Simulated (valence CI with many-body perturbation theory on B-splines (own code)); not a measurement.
E1 transitions of Mt94+

Method: valence CI with perturbative core correlation (CI+MBPT): five valence electrons over a frozen Dirac-Fock core [Ne], a basis of 11 s, 11 p, 10 d, 8 f, 5 g, 2 h functions for each j, with the one-electron correlation potential Σ1, the two-electron term Σ2, the three-electron term Σ3, Breit, model QED; selected CI, second order for the rest, scaled by the run's own slope (own B-spline code, finite nucleus).

The last digits are not significant, and no measured levels were compared; by estimate large intervals hold to a few tenths of a per cent, small ones and those within an open d or f shell to about a per cent. Among the levels kept, up to 3900 cm⁻¹ of a level comes from second order outside the variational space, and about a tenth of that is noise between levels of different J, which matters for small intervals.

Lines 51 to 100 of 577 in falling wavelength, among levels below 52990 × 10³ cm⁻¹, chosen from the strongest by gf and those to the six lowest levels. Wavelengths and rates use the calculated energies. Electric multipoles are in the length gauge, E1 and E2 with the static RPA response of the core. Weak lines are less certain than strong ones. Lines between different terms over intervals too small for the method are left out, as are lines whose strength nearly cancels. Where a level lies close to another of its J and parity, the split of strength between their lines is uncertain. The highest levels of a list are the least certain.

Levels are named by their leading jj configuration (3d3/2^4 stands for four electrons in 3d with j = 3/2), which in mixed levels can hold well under half, so a name can repeat and another be missing. Letters in brackets count levels of one name in rising energy.

| λ vac (Å) | Upper | Lower | A (s⁻¹) | S (a.u.) with core polarisation | S without |
| --- | --- | --- | --- | --- | --- |
| 32.80 | (3p1/2^2 3p3/2 3d3/2^2) J=5/2 | (3p1/2^2 3p3/2^2 3d3/2) J=7/2 | 1.44e+11 | 1.51e-02 | 1.52e-02 |
| 32.47 | (3s^2 3p1/2^2 3d3/2) J=3/2 | (3s^2 3p1/2^2 3p3/2) J=3/2 | 3.19e+10 | 2.15e-03 | 2.17e-03 |
| 32.43 | (3p1/2^2 3p3/2^2 3d3/2) J=7/2 | (3s 3p1/2 3p3/2^2 3d3/2) J=9/2 | 1.80e+11 | 2.43e-02 | 2.46e-02 |
| 32.30 | (3s^2 3p1/2 3p3/2 3d3/2) J=1/2 [b] | (3s^2 3p1/2 3p3/2^2) J=3/2 | 1.58e+10 | 5.25e-04 | 5.30e-04 |
| 32.15 | (3s^2 3p1/2 3p3/2 3d3/2) J=3/2 [b] | (3s^2 3p1/2 3p3/2^2) J=3/2 | 1.04e+09 | 6.83e-05 | 6.95e-05 |
| 31.92 | (3p1/2^2 3p3/2 3d3/2^2) J=3/2 | (3s 3p1/2 3p3/2 3d3/2^2) J=5/2 [a] | 1.27e+11 | 8.13e-03 | 8.21e-03 |
| 31.84 | (3p1/2^2 3p3/2 3d3/2^2) J=7/2 | (3s 3p1/2 3p3/2 3d3/2^2) J=9/2 | 1.85e+11 | 2.36e-02 | 2.39e-02 |
| 30.86 | (3p1/2^2 3p3/2 3d3/2^2) J=5/2 | (3s 3p1/2 3p3/2 3d3/2^2) J=7/2 [a] | 1.12e+11 | 9.73e-03 | 9.84e-03 |
| 28.71 | (3s^2 3p1/2 3p3/2 3d3/2) J=1/2 [c] | (3s^2 3p1/2 3p3/2^2) J=1/2 | 1.01e+10 | 2.35e-04 | 2.39e-04 |
| 28.65 | (3s^2 3p1/2 3p3/2 3d3/2) J=5/2 [b] | (3s^2 3p1/2 3p3/2^2) J=5/2 | 9.21e+09 | 6.42e-04 | 6.49e-04 |
| 28.16 | (3s^2 3p1/2 3p3/2 3d3/2) J=3/2 [c] | (3s^2 3p1/2 3p3/2^2) J=1/2 | 4.27e+09 | 1.89e-04 | 1.90e-04 |
| 27.64 | (3s^2 3p1/2 3p3/2 3d3/2) J=5/2 [b] | (3s^2 3p1/2 3p3/2^2) J=3/2 | 2.46e+09 | 1.54e-04 | 1.55e-04 |
| 26.54 | (3s^2 3p1/2 3p3/2 3d3/2) J=3/2 [c] | (3s^2 3p1/2 3p3/2^2) J=5/2 | 1.93e+10 | 7.11e-04 | 7.22e-04 |
| 26.12 | (3s^2 3p1/2 3p3/2 3d3/2) J=1/2 [c] | (3s^2 3p1/2 3p3/2^2) J=3/2 | 2.23e+10 | 3.93e-04 | 3.96e-04 |
| 25.67 | (3s^2 3p1/2 3p3/2 3d3/2) J=3/2 [c] | (3s^2 3p1/2 3p3/2^2) J=3/2 | 2.28e+09 | 7.61e-05 | 7.75e-05 |
| 15.83 | (3s 3p1/2^2 3d5/2^2) J=7/2 | (3s^2 3p1/2 3d3/2 3d5/2) J=5/2 [c] | 6.41e+11 | 1.00e-02 | 1.01e-02 |
| 14.84 | (3s^2 3p1/2 3p3/2 3d5/2) J=3/2 [a] | (3s^2 3p1/2 3p3/2^2) J=1/2 | 1.42e+10 | 9.17e-05 | 9.24e-05 |
| 14.78 | (3s^2 3p1/2 3p3/2 3d5/2) J=7/2 [a] | (3s^2 3p1/2 3p3/2^2) J=5/2 | 7.56e+09 | 9.64e-05 | 9.71e-05 |
| 14.75 | (3s 3p1/2^2 3d5/2^2) J=9/2 | (3s^2 3p1/2 3d3/2 3d5/2) J=7/2 [a] | 2.81e+11 | 4.45e-03 | 4.49e-03 |
| 14.72 | (3s^2 3p3/2 3d3/2 3d5/2) J=5/2 [a] | (3s^2 3p3/2^2 3d3/2) J=3/2 [b] | 3.64e+11 | 3.43e-03 | 3.46e-03 |
| 14.68 | (3s 3p1/2^2 3d3/2 3d5/2) J=7/2 [b] | (3s 3p1/2^2 3p3/2 3d3/2) J=5/2 [b] | 1.35e+12 | 1.68e-02 | 1.69e-02 |
| 14.51 | (3s^2 3p3/2^2 3d5/2) J=1/2 | (3s^2 3p3/2^3) J=3/2 | 1.21e+12 | 3.66e-03 | 3.69e-03 |
| 14.51 | (3s 3p1/2^2 3d5/2^2) J=5/2 | (3s 3p1/2^2 3p3/2 3d5/2) J=3/2 [b] | 7.91e+11 | 7.15e-03 | 7.20e-03 |
| 14.48 | (3s 3p1/2^2 3d5/2^2) J=9/2 | (3s 3p1/2^2 3p3/2 3d5/2) J=7/2 [b] | 4.95e+11 | 7.42e-03 | 7.48e-03 |
| 14.47 | (3s^2 3p1/2 3d5/2^2) J=3/2 | (3s^2 3p1/2 3p3/2 3d5/2) J=1/2 | 1.28e+12 | 7.64e-03 | 7.70e-03 |
| 14.38 | (3s^2 3p1/2 3p3/2 3d5/2) J=3/2 [a] | (3s^2 3p1/2 3p3/2^2) J=5/2 | 1.92e+11 | 1.13e-03 | 1.14e-03 |
| 14.37 | (3s^2 3p3/2 3d3/2 3d5/2) J=3/2 [a] | (3s^2 3p3/2^2 3d3/2) J=1/2 | 7.42e+11 | 4.34e-03 | 4.38e-03 |
| 14.36 | (3s^2 3p1/2 3d5/2^2) J=9/2 | (3s^2 3p1/2 3p3/2 3d5/2) J=7/2 [b] | 3.73e+12 | 5.45e-02 | 5.49e-02 |
| 14.36 | (3s^2 3p1/2 3d5/2^2) J=7/2 | (3s^2 3p1/2 3p3/2 3d5/2) J=5/2 [b] | 3.85e+12 | 4.49e-02 | 4.53e-02 |
| 14.35 | (3s^2 3p1/2 3d5/2^2) J=5/2 | (3s^2 3p1/2 3p3/2 3d5/2) J=3/2 [b] | 1.48e+12 | 1.29e-02 | 1.30e-02 |
| 14.35 | (3s 3p1/2^2 3d5/2^2) J=7/2 | (3s^2 3p1/2 3d3/2 3d5/2) J=5/2 [b] | 1.75e+12 | 2.05e-02 | 2.06e-02 |
| 14.30 | (3s^2 3p3/2 3d3/2 3d5/2) J=9/2 [a] | (3s^2 3p3/2^2 3d3/2) J=7/2 | 5.63e+11 | 8.12e-03 | 8.18e-03 |
| 14.29 | (3s^2 3p1/2 3p3/2 3d5/2) J=5/2 [a] | (3s^2 3p1/2 3p3/2^2) J=5/2 | 1.25e+12 | 1.08e-02 | 1.09e-02 |
| 14.24 | (3s^2 3p1/2 3d3/2 3d5/2) J=7/2 [a] | (3s^2 3p1/2 3p3/2 3d3/2) J=7/2 | 5.65e+11 | 6.44e-03 | 6.49e-03 |
| 14.23 | (3s^2 3p3/2 3d3/2 3d5/2) J=3/2 [a] | (3s^2 3p3/2^2 3d3/2) J=3/2 [a] | 7.35e+11 | 4.18e-03 | 4.21e-03 |
| 14.21 | (3s 3p1/2^2 3d3/2 3d5/2) J=7/2 [a] | (3s 3p1/2^2 3p3/2 3d3/2) J=7/2 | 2.92e+11 | 3.31e-03 | 3.33e-03 |
| 14.21 | (3s^2 3p1/2 3d3/2 3d5/2) J=5/2 [c] | (3s^2 3p1/2 3p3/2 3d3/2) J=3/2 [c] | 2.63e+12 | 2.23e-02 | 2.25e-02 |
| 14.20 | (3s 3p1/2 3p3/2^2 3d5/2) J=3/2 [b] | (3s 3p1/2 3p3/2^3) J=5/2 | 1.33e+12 | 7.51e-03 | 7.57e-03 |
| 14.20 | (3s 3p1/2^2 3p3/2 3d5/2) J=3/2 [a] | (3s^2 3p1/2 3p3/2 3d3/2) J=3/2 [a] | 7.66e+11 | 4.33e-03 | 4.37e-03 |
| 14.20 | (3s^2 3p3/2 3d3/2 3d5/2) J=1/2 [a] | (3s^2 3p3/2^2 3d3/2) J=1/2 | 1.16e+12 | 3.27e-03 | 3.30e-03 |
| 14.19 | (3s 3p1/2 3p3/2^2 3d5/2) J=3/2 [c] | (3s 3p1/2 3p3/2^3) J=3/2 [b] | 5.79e+11 | 3.26e-03 | 3.29e-03 |
| 14.17 | (3s 3p1/2^2 3d5/2^2) J=9/2 | (3s 3p1/2^2 3p3/2 3d5/2) J=7/2 [a] | 2.73e+12 | 3.83e-02 | 3.86e-02 |
| 14.15 | (3s 3p1/2^2 3d5/2^2) J=3/2 | (3s 3p1/2^2 3p3/2 3d5/2) J=3/2 [b] | 6.88e+11 | 3.85e-03 | 3.88e-03 |
| 14.15 | (3s 3p1/2^2 3d3/2 3d5/2) J=3/2 [b] | (3s 3p1/2^2 3p3/2 3d3/2) J=1/2 [b] | 7.18e+11 | 4.01e-03 | 4.04e-03 |
| 14.12 | (3s^2 3p1/2 3p3/2 3d5/2) J=3/2 [a] | (3s^2 3p1/2 3p3/2^2) J=3/2 | 1.71e+12 | 9.48e-03 | 9.55e-03 |
| 14.11 | (3s 3p1/2^2 3d5/2^2) J=3/2 | (3s 3p1/2^2 3p3/2 3d5/2) J=1/2 | 1.03e+12 | 5.69e-03 | 5.73e-03 |
| 14.10 | (3s^2 3p1/2 3d5/2^2) J=5/2 | (3s^2 3p1/2 3p3/2 3d5/2) J=7/2 [b] | 7.44e+11 | 6.17e-03 | 6.22e-03 |
| 14.10 | (3s^2 3p3/2 3d3/2 3d5/2) J=5/2 [a] | (3s^2 3p3/2^2 3d3/2) J=5/2 | 1.25e+12 | 1.04e-02 | 1.05e-02 |
| 14.09 | (3s^2 3p3/2 3d3/2 3d5/2) J=5/2 [c] | (3s^2 3p3/2^2 3d3/2) J=3/2 [b] | 3.99e+11 | 3.31e-03 | 3.33e-03 |
| 14.09 | (3s 3p1/2^2 3d5/2^2) J=7/2 | (3s^2 3p1/2 3d3/2 3d5/2) J=5/2 [a] | 9.81e+11 | 1.08e-02 | 1.09e-02 |

Cost: the run behind this needed 2.1 min of wall time on one thread of Intel Xeon Platinum 8488C (Sapphire Rapids). The host was shared, so the time is rough.
